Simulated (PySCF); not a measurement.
acetate (C2H3O2), SMILES CC(=O)[O-], charge -1. Atoms are numbered in the order given.

```xyz
7

C     -1.3351    -0.1565    -0.0089
C      0.2059     0.0177     0.0003
O      0.8850    -1.0290    -0.0935
O      0.6052     1.1997     0.1030
H     -1.7554     0.2479     0.9256
H     -1.6240    -1.2119    -0.1156
H     -1.7672     0.4310    -0.8345
```
Charge -1, spin multiplicity 1.

Coordinates come from a PBE0-D3(BJ)/def2-SVPD optimisation.

Two levels are set side by side: PBE/pcSseg-2 (PySCF) and HF/pcSseg-2 (PySCF). GIAO shifts against H2O (¹⁷O), TMS (¹H), TMS (¹³C) at the same level; non-relativistic, no solvent, atoms listed together averaged. Differences are taken from unrounded values.

```
quantity               HF
------------------  -----
δ(¹³C) of C1 (ppm)   29.4
δ(¹³C) of C2 (ppm)  185.0
```

What does PBE give, and how far is it from HF? (An estimate is asked for; the answer gives what the named calculation found.)


```tsv
quantity	PBE	PBE minus HF
δ(¹³C) of C1 (ppm)	26.7	-2.8
δ(¹³C) of C2 (ppm)	174.3	-10.7
```

Rough cost on one machine, each run with all the roots and properties that it gave: HF against PBE within a factor of 2.
